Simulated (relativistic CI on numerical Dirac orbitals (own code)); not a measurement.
## One change at a time: Cf⁵⁹⁺

Base calculation: Dirac-Coulomb-Breit CI, orbitals from a KLI potential per configuration, a model potential for QED, unscaled Slater integrals.

Configuration list (outside the closed core [Ar] 3d10): 4s2 4p6 4d3, 4s2 4p6 4d2 4f, 4s2 4p5 4d4, 4s 4p6 4d4, 4s 4p6 4d3 4f, 4s2 4p6 4d 4f 5s, 4s2 4p6 4d2 5s, 4s2 4p6 4d2 5p, 4s2 4p6 4d2 5d, 4s2 4p5 4d3 5s, 4s2 4p6 4d 4f2, 4s2 4p6 4f3, 4s 4p6 4d 4f3, 4s2 4p6 4f2 5s, 4s2 4p6 4f2 5p, 4s2 4p6 4d 5s2, 4s2 4p6 4f 5s2, 4s 4p6 4d 4f 5s2, 4s2 4p6 5s2 5p. Double excitations out of closed p, d and f shells are left out; levels of such configurations are missing from the list, as are those of other unlisted configurations, and high levels can miss mixing partners. These lack a partner that the ground configuration has and come out too high: 4s2 4p6 4d2 5d, 4s2 4p5 4d3 5s.

Variants: (1) only the first configuration. Shifts of the energy above 4s2 4p6 4d3 2D_3/2, in cm⁻¹, for the lowest level and the first level of each name with at least 55 % of one term (blank where a level changes its place among those of its configuration and J or its character, or is not in the variant):

| Level | Base | Δ(1) |
| --- | --- | --- |
| 4s2 4p6 4d3 2D_3/2 | 0 | 0 |
| 4s2 4p6 4d3 4F_5/2 | 614693 | -2308 |
| 4s2 4p6 4d3 4P_1/2 | 667332 | +1031 |
| 4s2 4p6 4d3 4F_7/2 | 1271077 | -3109 |
| 4s2 4p6 4d3 2P_1/2 | 1331024 | +1222 |
| 4s2 4p6 4d3 2H_11/2 | 1346632 | -4913 |
| 4s2 4p6 4d3 2F_7/2 | 1383827 | +506 |
| 4s2 4p6 4d2 4f 4I°_9/2 | 2991766 |  |

At this charge energies of transitions that change n are usually good to better than 1 %, and those within a shell (Δn = 0) to a few per cent.

Ionisation energy from the two ground configurations alone: base 3827.47 eV. The NIST ASD value (theoretical) is 3828 eV.

LS names give the leading component of a level, which can be under half, so a name can repeat, a term be missing and a line seem to break the LS rules.

Time and hardware: of two timed runs behind this, the shorter took 0.095 s of wall time and the longer 2.6 s, on one thread of Arm Neoverse N1. The hosts were shared with other jobs, which can slow a run.
